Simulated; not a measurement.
Gas-phase electronic energies from the program, PBE0-D4/def2-TZVP geometries. CBS: MP2 limit from def2 TZ/QZ plus the TZ coupled-cluster correction, frozen cores. This one scheme is used for every species. DFT in def2-TZVPP. B3LYP here is the variant with VWN-RPA as its local correlation; programs differ in this. One conformer a species, not always the lowest.

Reaction (ligand exchange at a B–C bond): `CCB(O)O` + NH₃ → `NB(O)O` + ethane

CCSD(T)/CBS gives -0.89 eV.

Q: Another level gave -0.90 eV. Which?
A. ωB97M-V/def2-TZVPP
B. B3LYP-D4/def2-TZVPP
C. B3LYP/def2-TZVPP
D. revPBE-D4/def2-TZVPP

A: A. ωB97M-V -0.90, B3LYP-D4 -0.94, B3LYP -0.99, revPBE-D4 -0.85 eV.

Largest T1 diagnostic among the species: 0.011.

From BLYP to BHLYP (50 % exact exchange), in def2-TZVPP and without D4, ΔE moves by −0.06 eV. Leaving LDA and LC-ωPBE aside and taking each functional with its dispersion term where it has one, the values, not all of them listed here, spread over 0.14 eV, from BHLYP-D4 to revPBE-D4. At CCSD(T), def2-SVP lies −0.09 eV from the extrapolated value and def2-TZVPP −0.00 eV.

CCSD(T)/CBS has its own doubt, a few kJ/mol and more with outer-core shells, so smaller differences from it don't rank the levels.

Wall-clock times of runs on species here (4 to 12 atoms): revPBE-D4/def2-TZVPP single point (4 runs), 0.56 to 3.5 s each; PBE0-D4/def2-TZVP vibrational analysis (4 runs), 7.5 s to 4.5 min each. They ran on 2 to 4 threads of AMD EPYC 7R13 or Intel Xeon at 2.5 GHz (where recorded). Some hosts were shared, and the program was a development build.
